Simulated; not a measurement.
`NC(S)[SeH]` at its PBE0-D4/def2-TZVP geometry, where that method's forces vanish. Total charge 0; spin multiplicity 1.

```
atom   x (Å)   y (Å)   z (Å)
  N1  -0.036   1.295  -0.524
  C2  -0.379  -0.066  -0.302
  S3  -1.251  -0.112   1.287
 Se4   1.100  -1.414  -0.410
  H5   0.617   1.635   0.171
  H6   0.357   1.435  -1.445
  H7  -1.045  -0.401  -1.098
  H8  -1.109  -1.429   1.498
  H9   1.746  -0.944   0.823
```

**Question.** For each bond, give half the difference of the two atoms' forces along it (eV/Å; positive pushes the atoms apart) under PBE-D4, r2SCAN-D4, B3LYP-D4, ωB97M-V in def2-TZVPP. (An estimate is asked.)

**Answer.** The calculation gave: 
```tsv
bond	length (Å)	PBE-D4	r2SCAN-D4	B3LYP-D4	ωB97M-V
N1–C2	1.420	0.03	0.07	0.17	0.36
N1–H5	1.012	0.24	0.01	-0.04	-0.07
N1–H6	1.011	0.23	0.00	-0.07	-0.10
C2–S3	1.813	0.15	0.12	0.19	0.07
C2–Se4	2.004	0.27	0.23	0.23	-0.20
C2–H7	1.091	0.11	-0.09	-0.20	-0.17
S3–H8	1.341	0.26	0.00	-0.05	-0.12
Se4–H9	1.469	0.28	-0.01	0.05	-0.11
```

B3LYP here is the variant with VWN-RPA as its local correlation; programs differ in this.

Program: an electronic-structure code.

Wall times of runs on this molecule (9 atoms): PBE-D4/def2-TZVPP single point, 1.8 s; B3LYP-D4/def2-TZVPP single point, 3.3 s; wB97M-V/def2-TZVPP single point, 8 s; PBE0-D4/def2-TZVP vibrational analysis, 91 s. They ran on 4 threads of Arm Neoverse V2. The hosts were shared, and the program was a development build.
